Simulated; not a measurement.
Gas-phase electronic energies from the program, PBE0-D4/def2-TZVP geometries. CCSD(T)/CBS adds triple-zeta CCSD(T) − MP2 to the extrapolated MP2 energy (def2 sets, frozen cores). This one scheme is used for every species. DFT in def2-TZVPP. def2 core potentials past Kr. For In outer-core shells are correlated without core-valence functions, which leaves a few kJ/mol of doubt a bond. Each species was taken in one conformer, which may not be the lowest.

Consider the substitution at a C–In bond: `F[CH2][InH][SiH3]` + `OBO` → `OBOCF` + `[SiH3][InH2]`.

`F[CH2][InH][SiH3]`:

Cartesian coordinates in Å:
```
F 1.065 1.318 2.724
C 0.760 1.323 1.368
In -0.031 -0.599 0.694
Si -0.713 -0.910 -1.775
H 0.034 2.122 1.186
H 1.671 1.578 0.816
H -0.186 -1.870 1.853
H -2.183 -1.132 -1.877
H -0.039 -2.099 -2.369
H -0.376 0.269 -2.620
```

`OBO`:

Cartesian coordinates in Å:
```
O 0.177 -0.054 1.077
B -0.145 0.241 -0.214
O 0.144 -0.650 -1.190
H -0.067 0.637 1.695
H -0.679 1.269 -0.521
H 0.570 -1.442 -0.847
```

`OBOCF`:

```xyz
9

O     1.643    0.795    1.382
B     0.991    0.273    0.324
O    -0.338   -0.039    0.443
C    -1.054   -0.485   -0.649
F    -1.639    0.582   -1.278
H     1.070    0.928    2.144
H     1.587    0.071   -0.693
H    -1.851   -1.142   -0.296
H    -0.408   -0.984   -1.378
```

`[SiH3][InH2]`:

Z-matrix (Å, degrees):
```
Si
In 1 2.575
H 1 1.491 2 110.1
H 1 1.488 2 113.2 3 -120.7
H 1 1.491 2 110.5 3 118.3
H 2 1.730 1 119.9 3 -61.8
H 2 1.729 1 122.1 3 118.0
```

CCSD(T)/CBS gives +4.6 kcal/mol.

Task: Another level gave +3.5 kcal/mol. Which?
A. ωB97X-V/def2-TZVPP
B. MP2/def2-TZVPP
C. HF/def2-TZVPP
D. SCS-MP2/def2-TZVPP

Result: D. SCS-MP2/def2-TZVPP 3.5, ωB97X-V 1.7, HF/def2-TZVPP -2.1, MP2/def2-TZVPP 4.6 kcal/mol.

Largest T1 diagnostic among the species: 0.014.

From PBE to PBE0 (25 % exact exchange), in def2-TZVPP and without D4, ΔE moves by −1.3 kcal/mol. In def2-TZVPP, CCSD(T) changes the Hartree–Fock value by +5.2 kcal/mol (the triples alone add +0.5 kcal/mol) and MP2 changes it by +6.8 kcal/mol.

CCSD(T)/CBS has its own doubt, a few kJ/mol and more with outer-core shells, so smaller differences from it don't rank the levels.

Wall-clock times of runs on species here (6 to 10 atoms): PBE0-D4/def2-TZVPP single point (4 runs), 1.1 to 4.9 s each on 2 to 4 threads; wB97X-V/def2-TZVPP single point (4 runs), 4.1 to 8.6 s each on 2 to 4 threads; PBE0-D4/def2-TZVP relaxation (4 runs), 11 s to 1.7 min each on 2 to 4 threads; CCSD(T)/def2-TZVPP single point (4 runs), 17 s to 2.4 min each on 2 to 4 threads; PBE0-D4/def2-TZVP vibrational analysis (2 runs), 37 s to 1.8 min each on 2 threads. They ran on AMD EPYC 7R13 or Arm Neoverse V2 (where recorded). Some hosts were shared, so the times are rough. The program was a development build.
